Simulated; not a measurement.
Kinetic energies: the exact non-interacting value of the Kohn-Sham orbitals and orbital-free approximations, as 100 (|E| - |E exact|)/|E exact|, negative where the magnitude is too small. Species: Fe16+ [Ne]; Hf4+ [Xe] 4f14; Cn [Rn] 5f14 6d10 7s2; Tc+ [Kr] 4d5 5s1. All-electron calculation, non-relativistic Kohn-Sham, exchange-only B88, spin-polarised, spherical densities, point nucleus. Program: a radial shooting solver on a logarithmic mesh with Libxc functionals. Every spin shell is full or empty, so the densities are truly spherical. Functionals are evaluated on that one density, not self-consistently.

functional         Fe16+     Hf4+       Cn      Tc+
exact (hartree)  1139.55  14319.2  40937.9  4204.63
Thomas-Fermi       -6.50    -4.83    -4.13    -5.53
von Weizsacker    -41.48   -63.27   -68.40   -56.29
TF + vW           +52.02   +31.90   +27.46   +38.17
TF + vW/9          0.00    -0.75    -0.62    -0.67
TF + vW/5          +5.20    +2.51    +2.19    +3.21
LC94               +0.64    -0.04    +0.04    +0.08
APBEK              +0.72    -0.01    +0.05    +0.14
revAPBEK           +1.06    +0.14    +0.17    +0.34
Perdew 92          +0.01    -0.74    -0.61    -0.66
Thakkar            +0.35    -0.80    -0.86    -0.51
Pearson            -1.00    -0.92    -0.74    -0.96
LKT               +30.08   +16.53   +14.03   +20.36
PG1               +24.59   +12.89   +10.90   +16.04
DePristo-Kress     +0.67    -0.24    -0.20    -0.06
Ernzerhof          +0.80    -0.53    -0.45    -0.37

Timing: 4 timed runs behind this took 0.14 to 0.53 s of wall time each, on one thread (processor not recorded).
